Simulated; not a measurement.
Values are calculated unless marked as measured or tabulated.
All-electron atom: the lanthanum ion La2+ in [Xe] 5d1.

Code: a radial shooting solver on a logarithmic mesh with Libxc functionals. Model: Dirac Kohn-Sham, BLYP, spin-unpolarised, spherical densities, finite nucleus; open shells fill j = l - 1/2 first; Fermi nuclear charge, rms radius 4.855 fm.

Energy parts (hartree):
| part | energy |
|---|---|
| total | -8497.2540 |
| kinetic | 9093.0941 |
| electron-nucleus | -20646.1384 |
| Hartree | 3260.1139 |
| exchange-correlation | -204.3235 |

Orbitals (lengths in bohr, moments of r in powers of bohr; r(max) is where P^2 peaks; r(90%) holds 90 % of the orbital's charge):
orbital  occ.  eigenvalue (hartree)   r(max)  r(90%)   <1/r>  small-component weight
1s1/2       2             -1423.425  0.01607  0.0452   62.01                4.44e-02
2s1/2       2             -226.8973  0.09109   0.166   14.59                9.62e-03
2p1/2       2             -214.0403  0.06949   0.148   14.57                9.65e-03
2p3/2       4             -198.8518  0.07465   0.156   13.25                9.09e-03
3s1/2       2             -48.88444   0.2606   0.419   5.252                2.93e-03
3p1/2       2             -43.46027   0.2472   0.413   5.166                2.87e-03
3p3/2       4             -40.50086   0.2585   0.430   4.837                2.71e-03
3d3/2       4             -30.99061   0.2082   0.404   4.700                2.59e-03
3d5/2       6             -30.35736   0.2114   0.409   4.616                2.55e-03
4s1/2       2             -10.23330   0.6085   0.940   2.172                8.96e-04
4p1/2       2              -8.23758   0.6189   0.982   2.068                8.32e-04
4p3/2       4              -7.60677   0.6431    1.02   1.961                7.82e-04
4d3/2       4              -4.33411   0.6672    1.15   1.742                6.41e-04
4d5/2       6              -4.22464   0.6752    1.16   1.715                6.27e-04
4f5/2       0              -0.62211   0.7412    1.99   1.157                3.11e-04
4f7/2       0              -0.61182   0.7460    2.01   1.147                3.07e-04
5s1/2       2              -1.88388    1.407    2.23  0.8566                2.01e-04
5p1/2       2              -1.33899    1.538    2.53  0.7576                1.61e-04
5p3/2       4              -1.24497    1.604    2.64  0.7200                1.49e-04
5d3/2       1              -0.54081    2.135    3.94  0.4953                7.29e-05
5d5/2       0              -0.53209    2.166    3.99  0.4877                7.09e-05
6s1/2       0              -0.50133    3.440    5.33  0.3394                3.95e-05

The highest occupied level is 5d3/2 at -14.716 eV. The configuration is held as typed, so some empty levels lie below it. The electron density at the nucleus is 3.518e+05 e/bohr^3. The density falls to 0.001 e/bohr^3 at r = 3.94 bohr. Summed over all electrons, <r^2> = 47.67 bohr^2, which gives a Langevin (diamagnetic) susceptibility term of -37.8 x 10^-6 cm^3/mol. For comparison, the ionisation energy in NIST's Atomic Spectra Database is 19.177 eV (measured). In exact Kohn-Sham theory the highest level is minus the ionisation energy, but local and semilocal functionals leave it too shallow, through self-interaction and a potential that decays too fast; potentials with the right tail come closer.

Beside tabulated values, note that spin-unpolarised runs miss the spin-polarisation part of the exchange energy of open shells.

Cost: the calculation behind this needed 0.2 s on one thread (processor not recorded).
